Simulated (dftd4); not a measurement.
C4H12Al2Cl2, singlet, geometry from GFN2-xTB (such geometries of metal compounds can be far from the true shape); dftd4 with D4 for wb97x.

The dftd4 input:
```
$ dftd4 mol.xyz --func wb97x --charge 0 --json dftd4.json --noedisp --grad

# file mol.xyz
20

Al     1.59855021    -0.03057342     0.00463973
Al    -1.61336897     0.00155528     0.00472869
Cl     0.00730989     1.52778200    -0.00386661
C      2.38994334    -0.03138009     1.82767589
H      3.01198163    -0.91511633     2.00075804
H      1.65590790    -0.00931276     2.64193694
H      3.04860191     0.82815613     1.98619874
C      2.39136942    -0.04096536    -1.81766362
H      3.03769748    -0.90968650    -1.97628823
H      3.02606840     0.83393915    -1.98983279
H      1.65737695    -0.05205210    -2.63217812
Cl    -0.02252944    -1.55679699     0.01129102
C     -2.40511627     0.01706090     1.82747850
H     -3.05291727    -0.84874171     1.99646093
H     -3.03850518     0.89483573     1.98887797
H     -1.67145784     0.01452920     2.64233703
C     -2.41044237    -0.00295990    -1.81567932
H     -3.06130128    -0.86906598    -1.97091707
H     -1.68028514    -0.01779180    -2.63347751
H     -3.04222996     0.87439109    -1.98547169
```

### Question
Write the output that dftd4 gives for this input, abridged.

### Answer

```
                    ____  _____ _____     ____  _  _
      -------------|  _ \|  ___|_   _|---|  _ \| || |------------
     |             | | | | |_    | | ___ | | | | || |_           |
     |             | |_| |  _|   | ||___|| |_| |__   _|          |
     |             |____/|_|     |_|     |____/   |_|            |
     |             ===================================           |
     |            E. Caldeweyher, S. Ehlert & S. Grimme          |
     |          Mulliken Center for Theoretical Chemistry        |
     |                    University of Bonn                     |
      -----------------------------------------------------------

Rational (Becke-Johnson) damping: wb97x-D4-ATM
---------------------
  s6         1.0000
  s8         0.5093
  s9         1.0000
  a1         0.0662
  a2         5.4487
 alp        16.0000
--------------------

Dispersion energy:      -5.3487693597973E-02 Eh

Gradient norm:           6.8636369001910E-03 Eh/a0
--------------------------------------------------
     #    Z           dE/dx      dE/dy      dE/dz
--------------------------------------------------
     1   13 Al    2.732E-03 -2.898E-05 -8.432E-07
     2   13 Al   -2.731E-03  2.918E-05 -3.593E-07
     3   17 Cl    2.858E-05  3.300E-03 -1.732E-05
     4    6 C     1.020E-03 -5.607E-06  1.136E-03
     5    1 H     1.486E-04 -2.516E-05  1.999E-04
     6    1 H     2.268E-04 -5.138E-07  3.107E-04
     7    1 H     1.483E-04  2.371E-05  1.989E-04
     8    6 C     1.020E-03 -1.306E-05 -1.135E-03
     9    1 H     1.477E-04 -2.635E-05 -1.985E-04
    10    1 H     1.495E-04  2.254E-05 -2.001E-04
    11    1 H     2.265E-04 -3.629E-06 -3.106E-04
    12   17 Cl   -2.965E-05 -3.300E-03  1.215E-05
    13    6 C    -1.019E-03  1.531E-05  1.137E-03
    14    1 H    -1.488E-04 -2.209E-05  1.998E-04
    15    1 H    -1.481E-04  2.687E-05  1.993E-04
    16    1 H    -2.265E-04  3.672E-06  3.106E-04
    17    6 C    -1.020E-03  3.202E-06 -1.134E-03
    18    1 H    -1.491E-04 -2.413E-05 -1.990E-04
    19    1 H    -2.258E-04  3.084E-07 -3.095E-04
    20    1 H    -1.484E-04  2.476E-05 -1.992E-04
--------------------------------------------------

Virial:
--------------------------------------------------
      component           x          y          z
--------------------------------------------------
          x       4.476E-02 -2.431E-04 -5.029E-06
          y      -2.431E-04  1.956E-02  2.732E-05
          z      -5.029E-06  2.732E-05  2.781E-02
--------------------------------------------------

[Info] Dispersion results written to 'dftd4.txt'
[Info] JSON dump of results written to 'dftd4.json'
```
